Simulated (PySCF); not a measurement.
Cl₃Pb, charge -1, singlet, at a GFN2-xTB geometry (such geometries of metal compounds can be far from the true shape) (core potentials on Pb); PySCF with BLYP/def2-SVP.

This input is right and runs as meant.

Input for PySCF:
```python
from pyscf import gto, scf, dft

mol = gto.M(
    atom='''
Pb
Cl 1 2.580818
Cl 1 2.580818 2 102.970491
Cl 1 2.580818 2 102.970491 3 106.822409
''',
    basis='def2-svp',
    ecp={'Pb': 'def2-svp'},
    charge=-1,
    spin=0,
    verbose=4,
)

mf = dft.RKS(mol)
mf.xc = 'blyp'
mf.kernel()
```

It converges to -1573.23798 Eh.

Edit:
```diff
 mf = dft.RKS(mol)
-mf.xc = 'blyp'
+mf.xc_code = 'blyp'
 mf.kernel()
```

Q: What happens when this is run?

A: The functional was set on a name that is no attribute, so the default LDA ran. The run ends without an error, but with the wrong result: -1568.57690 Eh against -1573.23798 Eh for the correct input (4.66 Eh). Signs: functional in use LDA,VWN in place of blyp.

Edit:
```diff
 Cl 1 2.580818 2 102.970491
-Cl 1 2.580818 2 102.970491 3 106.822409
+Cl 1 102.970491 2 2.580818 3 106.822409
 ''',
```

Q: Predict the outcome of the edited job.

A: Distance and angle are swapped in row 4. The run doesn't converge: `SCF not converged.`.

Edit:
```diff
     spin=0,
+    max_memory=4,
 )
```

Q: Predict the outcome of the edited job.

A: max_memory was typed in GB, but PySCF reads MB. The program accepts it and gives the same energy as the correct input, -1573.23798 Eh, so here the slip does no harm.

Edit:
```diff
     charge=-1,
-    spin=0,
+    spin=2,
 )
-mf = dft.RKS(mol)
+mf = dft.UKS(mol)
 mf.xc = 'blyp'
```

Q: What does the program do after this edit?

A: The spin was typed as 2, another state of the same parity. The run ends without an error, but with the wrong result: -1573.08969 Eh against -1573.23798 Eh for the correct input (93.1 kcal/mol). Signs: electrons (alpha, beta) 38, 36 in place of 37, 37; <S^2> 2.00 in place of 0.00.
